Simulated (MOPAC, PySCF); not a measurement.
[Mo(NH2)3(CH3)3], neutral singlet in the gas phase. 

Cartesian coordinates (Å):
```xyz
22

Mo     0.3316     0.1229    -0.0212
N      0.3145    -1.6458     0.9142
H      1.1567    -2.0749     1.3231
H     -0.3887    -2.3792     0.7640
N      1.8461     0.3457     1.2108
H      2.0136    -0.1118     2.1141
H      2.5715     1.0411     1.0079
N      0.8999     1.6657    -1.1481
H      0.7909     2.6458    -0.8549
H      1.4347     1.6290    -2.0239
C      0.7997    -0.8300    -1.9421
H      1.8831    -0.6510    -2.1221
H      0.2134    -0.4050    -2.7794
H      0.6308    -1.9221    -1.8928
C     -1.0292     1.5797     0.8200
H     -0.4570     2.4965     1.0797
H     -1.4019     1.1292     1.7650
H     -1.8897     1.8508     0.1800
C     -1.6545    -0.7306    -0.5043
H     -2.3670    -0.7005     0.3443
H     -1.6116    -1.7585    -0.9186
H     -2.0303    -0.0503    -1.3002
```
Charge 0, multiplicity 1.

All levels are single points at this geometry (BP86-D3(BJ)/def2-SVP); Pople sets use spherical d functions. Orbital energies aren't observables, and empty levels follow the basis.

HF/6-31G* (LANL2DZ on Mo) in PySCF gives HOMO (eV) = -9.41.

### Question
Estimate the HOMO (eV) from each of these levels: B3LYP-D3(BJ)/def2-TZVP in PySCF; PBE-D3(BJ)/def2-TZVP in PySCF; TPSSh-D3(BJ)/def2-TZVP in PySCF; B3LYP/6-311+G** (LANL2DZ on Mo) in PySCF; B3LYP/6-31G* (LANL2DZ on Mo) in PySCF; B3LYP/LANL2DZ in PySCF; BP86/6-31G* (LANL2DZ on Mo) in PySCF; M06-2X/6-31G* (LANL2DZ on Mo) in PySCF; PBE/6-31G* (LANL2DZ on Mo) in PySCF; SVWN5/6-31G* (LANL2DZ on Mo) in PySCF; AM1 in MOPAC; PM7 in MOPAC.

### Answer

| level | HOMO (eV) |
|---|---|
| B3LYP-D3(BJ)/def2-TZVP in PySCF | -6.48 |
| PBE-D3(BJ)/def2-TZVP in PySCF | -5.46 |
| TPSSh-D3(BJ)/def2-TZVP in PySCF | -6.00 |
| B3LYP/6-311+G** (LANL2DZ on Mo) in PySCF | -6.52 |
| B3LYP/6-31G* (LANL2DZ on Mo) in PySCF | -6.11 |
| B3LYP/LANL2DZ in PySCF | -6.20 |
| BP86/6-31G* (LANL2DZ on Mo) in PySCF | -5.18 |
| M06-2X/6-31G* (LANL2DZ on Mo) in PySCF | -7.60 |
| PBE/6-31G* (LANL2DZ on Mo) in PySCF | -5.09 |
| SVWN5/6-31G* (LANL2DZ on Mo) in PySCF | -5.19 |
| AM1 in MOPAC | -9.42 |
| PM7 in MOPAC | -8.03 |
